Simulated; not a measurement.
Reactions of C2H6OSSi (`[SiH3]SC1CO1`).

Calculated with an electronic-structure code (gas phase, PBE0-D4/def2-TZVP geometries, no zero-point term in ΔE). CCSD(T)/CBS adds triple-zeta CCSD(T) − MP2 to the extrapolated MP2 energy (def2 sets, frozen cores). DFT in def2-TZVPP. Elements past krypton have def2 core potentials. For Br, In, Sb, Se, Te outer-core shells are correlated without core-valence functions, which leaves a few kJ/mol of doubt a bond. Scalar relativity is left out up to krypton. Each species was taken in one conformer, which may not be the lowest.

```
                                                                    reaction  MP2/CBS(def2) (kJ/mol)  B2PLYP (kJ/mol)  CCSD(T)/CBS(def2) (kJ/mol)
               `[SiH3]SC1CO1` + `B1B[SiH2]1` → `[SiH3]B1B[SiH2]1` + `SC1CO1`                      41               37                          37
             `[SiH3]SC1CO1` + `NC([SiH3])S` → `NC([SiH3])S[SiH3]` + `SC1CO1`                       1               -1                           0
                                `[SiH3]SC1CO1` + HBr → `BrC1CO1` + `[SiH3]S`                      10                4                           9
              `[SiH3]SC1CO1` + `C[SiH](N)N` → `C[Si](N)(N)[SiH3]` + `SC1CO1`                      76               68                          66
      `[SiH3]SC1CO1` + `[CH3][AlH][TeH]` → `[CH3][AlH][Te][SiH3]` + `SC1CO1`                     -10               -2                          -6
                `[SiH3]SC1CO1` + `[OH][SbH2]` → `[OH][SbH][SiH3]` + `SC1CO1`                      30               29                          27
                            `[SiH3]SC1CO1` + H₂Se → `[SeH]C1CO1` + `[SiH3]S`                       6                4                           6
`[SiH3]SC1CO1` + `[OH][In]([SH])[Br]` → `[SiH3][O][In]([SH])[Br]` + `SC1CO1`                     -41              -45                         -44
```

Largest T1 diagnostic: 0.015, for `[SiH3]B1B[SiH2]1`.

Wall times of runs on species here (2 to 15 atoms): PBE0-D4/def2-TZVPP single point (19 runs), 0.5 to 8.5 s each on 2 to 4 threads, plus one NVIDIA H100 GPU for 2 of the runs; PBE0-D4/def2-TZVP vibrational analysis (12 runs), 3.5 s to 4.7 min each on 2 to 4 threads. They ran on various AMD EPYC and Arm Neoverse processors (where recorded). Some hosts and some GPUs were shared with other jobs. The program was a development build.
